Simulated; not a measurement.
Results of a calculation; reference values are marked as such.
Correlation energies from several functionals, in hartree. Species: Sb33+ [Ar]; Mg [Ne] 3s2; Sb3+ [Kr] 4d10 5s2. Code: a radial shooting solver on a logarithmic mesh with Libxc functionals. Model: non-relativistic Kohn-Sham, LDA (Slater exchange, Perdew-Wang correlation), spin-polarised, spherical densities, point nucleus. Every spin shell is full or empty, so the densities are truly spherical. Functionals are evaluated on that one density, not self-consistently.

| functional | Sb33+ | Mg | Sb3+ |
|---|---|---|---|
| PW92 | -2.1289 | -0.88730 | -4.7273 |
| PBE | -0.87801 | -0.40822 | -2.6214 |
| PBEsol | -1.0304 | -0.48288 | -2.9667 |
| TPSS | -0.88319 | -0.41280 | -2.6240 |
| SCAN | -0.87856 | -0.41097 | -2.6193 |
| r2SCAN | -0.88693 | -0.41411 | -2.6348 |
| B95 | -1.2935 | -0.46849 | -3.2233 |
| Tao-Mo | -0.82775 | -0.36802 | -2.5355 |

Time and hardware: 3 timed runs behind this took 0.12 to 0.22 s of wall time each, on one thread (processor not recorded).
